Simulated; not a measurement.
Fl, 114 electrons, occupied as [Rn] 5f14 6d10 7s1 7p3 (a chosen configuration; the ground configuration is not known). Method: scalar-relativistic Kohn-Sham, LDA (Slater exchange, Perdew-Wang correlation), spin-polarised, spherical densities, point nucleus; open shells are filled with parallel spins first (spin-orbit coupling, left out, can overturn this in heavy ions); computed with a radial shooting solver on a logarithmic mesh with Libxc functionals.

Local quantities along the radius. ELF = 1/(1 + alpha^2) is the electron localisation function; alpha = (tau - tau_W)/tau_unif compares the Pauli kinetic energy density with that of the uniform gas (summed over spins); r v_xc is r times the local exchange-correlation potential of spin up (hartree bohr). tau is taken from the large components.

| r (bohr) | ELF | alpha | r v_xc |
|---|---|---|---|
| 0.0006111 | 1.000 | 0.01082 | -0.1337 |
| 0.0008416 | 1.000 | 0.01424 | -0.1644 |
| 0.001168 | 1.000 | 0.01962 | -0.2016 |
| 0.001609 | 0.999 | 0.02823 | -0.2435 |
| 0.002233 | 0.998 | 0.04398 | -0.2915 |
| 0.003076 | 0.995 | 0.07418 | -0.3411 |
| 0.00427 | 0.980 | 0.1423 | -0.3908 |
| 0.00588 | 0.916 | 0.3038 | -0.4332 |
| 0.008162 | 0.668 | 0.7048 | -0.4684 |
| 0.01124 | 0.369 | 1.308 | -0.5066 |
| 0.0156 | 0.384 | 1.266 | -0.5832 |
| 0.02149 | 0.647 | 0.7381 | -0.7042 |
| 0.02983 | 0.756 | 0.5678 | -0.8227 |
| 0.04108 | 0.547 | 0.9092 | -0.8797 |
| 0.05703 | 0.355 | 1.347 | -0.9488 |
| 0.07853 | 0.633 | 0.7615 | -1.129 |
| 0.109 | 0.607 | 0.8052 | -1.228 |
| 0.1501 | 0.346 | 1.374 | -1.254 |
| 0.2084 | 0.673 | 0.6969 | -1.467 |
| 0.287 | 0.519 | 0.9619 | -1.427 |
| 0.3984 | 0.383 | 1.270 | -1.374 |
| 0.5487 | 0.645 | 0.7423 | -1.520 |
| 0.7617 | 0.448 | 1.110 | -1.424 |
| 1.049 | 0.527 | 0.9469 | -1.341 |
| 1.456 | 0.539 | 0.9239 | -1.247 |
| 2.005 | 0.418 | 1.181 | -1.124 |
| 2.784 | 0.490 | 1.019 | -1.010 |
| 3.834 | 0.605 | 0.8082 | -0.8685 |
| 5.322 | 0.420 | 1.175 | -0.6412 |
| 7.329 | 0.072 | 3.596 | -0.3727 |
| 10.17 | 0.002 | 25.30 | -0.1516 |

On this mesh the ELF has minima near r = 0.013, 0.057, 0.15, 0.34, 0.76, 2.0 bohr, which separate the shells, and maxima near 0.030 (0.76), 0.092 (0.69), 0.24 (0.69), 0.55 (0.64), 1.2 (0.57), 3.8 (0.60).

Self-consistent cycle (total energy in hartree, residual of the potential): 1: -49413.75909, 2e+01; 2: -49416.61162, 1e+01; 3: -49412.33241, 2e+00; 4: -49411.10849, 2e-01; 5: -49411.07578, 2e-02; 6: -49411.08214, 3e-03; 7: -49411.08258, 7e-04; 8: -49411.08265, 4e-04; 9: -49411.08265, 2e-04; 10: -49411.08265, 2e-05; 11: -49411.08265, 2e-06; 12: -49411.08265, 3e-08; 13: -49411.08265, 1e-08.

The run behind this took 0.63 s of wall time on one thread (processor not recorded).
